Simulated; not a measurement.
U IV, configuration [Rn] 5f3. All-electron calculation, Dirac Kohn-Sham, PBE, spin-unpolarised, spherical densities, finite nucleus; open shells are shared between the two j in proportion to 2j + 1; Fermi nuclear charge, rms radius 5.8571 fm. Program: a radial shooting solver on a logarithmic mesh with Libxc functionals.

Normalised radial functions P(r) = r R(r) (large component), r in bohr:

```
   r/bohr * 6p3/2, o 5f5/2, + 5f7/2 (the largest magnitude, 0.891, reaches the edge; | marks zero, & curves that meet)
 0.002063                             &
 0.003204                             &
 0.004974                             &*
 0.007723                             &*
  0.01199                             & *
  0.01877                             &   *
  0.02914                             &    *
  0.04525                             |&  *
  0.07026                           * | &
   0.1091                      *      |    +o
   0.1694                            *|          &
   0.2651                             |        *   &
   0.4117                            *| o+
   0.6392            o+ *             |
   0.9925  &                          |    *
    1.541       &                     |                         *
    2.412                 +o          |                 *
    3.745                          &  |   *
    5.815                             &
```

6p3/2: eigenvalue -43.144 eV, 4 radial nodes at r = 0.0623, 0.175, 0.402, 0.914 bohr, <r> = 1.85 bohr, 90 % of the charge inside 2.64 bohr. 5f5/2: eigenvalue -26.023 eV, 1 radial node at r = 0.435 bohr, <r> = 1.40 bohr, 90 % of the charge inside 2.24 bohr. 5f7/2: eigenvalue -25.147 eV, 1 radial node at r = 0.442 bohr, <r> = 1.43 bohr, 90 % of the charge inside 2.30 bohr.

The calculation behind this needed 0.16 s of wall time on one thread (processor not recorded).
